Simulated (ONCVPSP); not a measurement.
## Ra, ONCV: configuration errors across variants

ONCVPSP 4.0.1 input, shortened (lines: element, Z, core and valence counts, functional; n l f; lmax; l rc ep ncon nbas qcut; lloc lpopt rc5 dvloc0; l nproj debl; icmod fcfact rcfact), PBEsol, fully relativistic:

```
  Ra 88.00   13    3  -116133      upf
    1    0    2.00
    2    0    2.00
    2    1    6.00
    3    0    2.00
    3    1    6.00
    3    2   10.00
    4    0    2.00
    4    1    6.00
    4    2   10.00
    4    3   14.00
    5    0    2.00
    5    1    6.00
    5    2   10.00
    6    0    2.00
    6    1    6.00
    7    0    1.00
    2
    0    3.10    0.00    4    9    3.30
    1    3.45    0.00    4    8    4.40
    2    3.50    0.14    3    6    3.00
    4    5    2.25    0.00
    0    2    0.50
    1    2    0.40
    2    2    1.20
    1    0.35    0.00
```

Open shells are filled in proportion to 2j + 1.

In the p channel the program set the typed energies aside and used -0.761, 0.250 Ha (j = l + 1/2; the other j can differ). In the d channel the program set the typed energies aside and used 0.050, 1.250 Ha (j = l + 1/2; the other j can differ).

All-electron excitation energies from the reference (eV): (1) 6s2 6p6 7s2 -5.469; (2) 6s2 6p6 7s0 10.061; (3) 6s2 6p6 7s1.5 -3.285; (4) 6s2 6p6 6d0.5 7s1.5 -4.475.

Errors AE − PS in meV (a dash: test not solved or not reliable):

```
    change   (1)   (2)   (3)   (4)  bound ghosts  GHOST(+) flags above zero
      base  -0.6  -2.3  -0.2  +0.8          none                          s
s: rc 2.52  -0.5  -1.3  -0.2  +0.6          none                          s
 s: rc 2.9  -0.6  -2.0  -0.2  +0.7          none                          s
s: rc 3.44  -0.5  -2.7  -0.2  +0.9          none                       none
s: rc 3.78  -0.5  -3.4  -0.2  +1.1          none                       none
s: rc 4.08  -0.6  -4.6  -0.3  +1.2          none                       none
s: rc 4.36  -0.8  -6.3  -0.3  +1.3          none                       none
```

Question: Give the same row for: s: rc 2.14; local potential polynomial inside 2.14 bohr (lpopt 5, dvloc0 0 Ha).

Answer: -0.3, -0.4, -0.1, +0.6; bound ghosts: none; GHOST(+) flags above zero: none.

Cost: 8 timed runs behind this needed 9.4 to 10 s of wall time each (median 9.8 s), on one thread (processor not recorded).
